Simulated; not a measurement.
Correlation energies from several functionals, in hartree. Species: B3+ [He]; As [Ar] 3d10 4s2 4p3; Co4+ [Ar] 3d5. Method: non-relativistic Kohn-Sham, LDA (Slater exchange, Perdew-Wang correlation), spin-polarised, spherical densities, point nucleus; computed with a radial shooting solver on a logarithmic mesh with Libxc functionals. Every spin shell is full or empty, so the densities are truly spherical. Functionals are evaluated on that one density, not self-consistently.

| functional | B3+ | As | Co4+ |
|---|---|---|---|
| PW92 | -0.16219 | -2.9269 | -2.0644 |
| PZ | -0.16150 | -2.9213 | -2.0520 |
| Chachiyo | -0.15905 | -2.8819 | -2.0251 |
| PBE | -0.046404 | -1.5570 | -1.0425 |
| P86 | -0.052607 | -1.7715 | -1.1829 |
| PW91 | -0.055215 | -1.6908 | -1.1423 |
| AM05 | -0.14136 | -2.7017 | -1.8973 |
| TPSS | -0.047399 | -1.5596 | -1.0468 |
| r2SCAN | -0.042292 | -1.5811 | -1.0411 |
| B95 | -0.060116 | -1.8586 | -1.2564 |
| Tao-Mo | -0.032206 | -1.4850 | -0.98553 |

Cost: 3 timed runs behind this took 0.1 to 0.28 s of wall time each, on one thread (processor not recorded).
